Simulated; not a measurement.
Someone meant to run the program with CCSD/STO-3G on tert-butanol (C4H10O), singlet, at a GFN2-xTB geometry.

The input:
Input:
```yaml
crystal:
  periodic: [false, false, false]
  atoms:
    - {symbol: C, position_ang: [-0.09595435, -1.37900221, -0.63235794]}
    - {symbol: C, position_ang: [-0.00858858, 0.00214056, 0.02848589]}
    - {symbol: C, position_ang: [-0.50866758, 1.07957765, -0.94154145]}
    - {symbol: C, position_ang: [1.42871705, 0.29720240, 0.45618667]}
    - {symbol: O, position_ang: [-0.78289461, 0.02189772, 1.21917324]}
    - {symbol: H, position_ang: [0.54676794, -1.42221073, -1.50718596]}
    - {symbol: H, position_ang: [0.21686821, -2.14623198, 0.07195239]}
    - {symbol: H, position_ang: [-1.11835375, -1.59064795, -0.94283205]}
    - {symbol: H, position_ang: [-0.48794541, 2.05242328, -0.45605771]}
    - {symbol: H, position_ang: [0.12084258, 1.11507526, -1.82626732]}
    - {symbol: H, position_ang: [-1.53138047, 0.86979942, -1.25225042]}
    - {symbol: H, position_ang: [2.08967227, 0.29979049, -0.40550846]}
    - {symbol: H, position_ang: [1.76209921, -0.45800822, 1.16245756]}
    - {symbol: H, position_ang: [1.47267483, 1.26612584, 0.94563571]}
    - {symbol: H, position_ang: [-1.70112776, -0.16080754, 0.99203142]}
basis:
  gaussian:
    orbitals: STO-3G
magnetization: {spin_polarized: false}
correlation: {method: "DLPNO-CCSD(T)"}
```

The log (banner, timings and long lists left out):

```
Error: YAML parse error: error: line 23 column 23: unknown variant `DLPNO-CCSD(T)`, expected one of mp2, rpa, ccsd, ccsd_t, bccd, bccd_t, ccsdt, ccsdt_q, ccsdt_q_b, ccsdtq, fci, sc_nevpt2, fic_nevpt4_sd, fic_mrcisd_q, fic_mrcisd_q_relaxed
  --> <input>:23:23
   |
21 |     orbitals: STO-3G
22 | magnetization: {spin_polarized: false}
23 | correlation: {method: "DLPNO-CCSD(T)"}
   |                       ^ unknown variant `DLPNO-CCSD(T)`, expected one of mp2, rpa, ccsd, ccsd_t, bccd, bccd_t, ccsdt, ccsdt_q, ccsdt_q_b, ccsdtq, fci, sc_nevpt2, fic_nevpt4_sd, fic_mrcisd_q, fic_mrcisd_q_relaxed
```

Problem. What went wrong, and how is it mended?

Solution. The method is given as another program's keyword, which the program does not accept. It also names a different method from the intended CCSD: DLPNO-CCSD(T) is a local approximation to CCSD with perturbative triples. The program stops before any SCF cycle: `Error: YAML parse error: error: line 23 column 23: unknown variant 'DLPNO-CCSD(T)', expected one of mp2, rpa, ccsd, ccsd_t, bccd, bccd_t, ccsdt, ccsdt_q, ccsdt_q_b, ccsdtq, fci, sc_nevpt2, fic_nevpt4_sd, fic_mrcisd_q, fic_mrcisd_q_relaxed`. Mend: ccsd.
```diff
 magnetization: {spin_polarized: false}
-correlation: {method: "DLPNO-CCSD(T)"}
+correlation: {method: ccsd}
```
The mended run (CCSD, 5 core orbitals frozen) converges to -229.61348 Eh.
